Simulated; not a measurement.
Rn4+, 82 electrons, occupied as [Hg] 6p2 (the NIST ground configuration).

Method: Dirac Kohn-Sham, Wu-Cohen GGA, spin-unpolarised, spherical densities, finite nucleus; open shells fill j = l - 1/2 first; Fermi nuclear charge, rms radius 5.6915 fm; computed with a radial shooting solver on a logarithmic mesh with Libxc functionals.

Energy parts (eV):
part                       energy
total                  -642379.97
kinetic                 760942.95
electron-nucleus      -1633048.72
Hartree                 241194.09
exchange-correlation    -11468.29

Orbitals (lengths in bohr, moments of r in powers of bohr):
| orbital | occ. | eigenvalue (eV) | <r^4> |
|---|---|---|---|
| 1s1/2 | 2 | -98390.67 | 2.788e-07 |
| 2s1/2 | 2 | -17935.71 | 0.00003910 |
| 2p1/2 | 2 | -17270.00 | 0.00002274 |
| 2p3/2 | 4 | -14519.35 | 0.00003891 |
| 3s1/2 | 2 | -4430.233 | 0.001401 |
| 3p1/2 | 2 | -4125.546 | 0.001201 |
| 3p3/2 | 4 | -3503.468 | 0.001780 |
| 3d3/2 | 4 | -3004.329 | 0.001149 |
| 3d5/2 | 6 | -2874.066 | 0.001290 |
| 4s1/2 | 2 | -1088.272 | 0.02970 |
| 4p1/2 | 2 | -953.5011 | 0.03081 |
| 4p3/2 | 4 | -797.0803 | 0.04454 |
| 4d3/2 | 4 | -577.8555 | 0.04927 |
| 4d5/2 | 6 | -548.7100 | 0.05479 |
| 4f5/2 | 6 | -262.5287 | 0.07001 |
| 4f7/2 | 8 | -255.4838 | 0.07395 |
| 5s1/2 | 2 | -243.1265 | 0.6221 |
| 5p1/2 | 2 | -194.1532 | 0.7918 |
| 5p3/2 | 4 | -161.3186 | 1.175 |
| 5d3/2 | 4 | -90.7975 | 2.464 |
| 5d5/2 | 6 | -86.3088 | 2.790 |
| 6s1/2 | 2 | -61.1400 | 16.39 |
| 6p1/2 | 2 | -48.0459 | 26.13 |
| 6p3/2 | 0 | -42.7686 | 37.54 |
| 6d3/2 | 0 | -26.6282 | 114.7 |
| 6d5/2 | 0 | -26.0286 | 125.1 |
| 7s1/2 | 0 | -25.0882 | 267.4 |
| 5f5/2 | 0 | -24.1362 | 50.02 |
| 5f7/2 | 0 | -23.8891 | 52.66 |
| 7p1/2 | 0 | -20.9076 | 422.0 |

The highest occupied level is 6p1/2 at -48.046 eV. Summed over all electrons, <r^2> = 41.20 bohr^2, which gives a Langevin (diamagnetic) susceptibility term of -32.6 x 10^-6 cm^3/mol. For comparison, the ionisation energy in NIST's Atomic Spectra Database is 53 eV (theoretical). In exact Kohn-Sham theory the highest level is minus the ionisation energy, but local and semilocal functionals leave it too shallow, through self-interaction and a potential that decays too fast; potentials with the right tail come closer. The density falls to 0.001 e/bohr^3 at r = 3.44 bohr. The electron density at the nucleus is 3.757e+06 e/bohr^3.

Beside tabulated values, note that spin-unpolarised runs miss the spin-polarisation part of the exchange energy of open shells.

Timing: the calculation behind this needed 0.25 s of wall time on one thread of Arm Neoverse N1. The host was shared with other jobs.
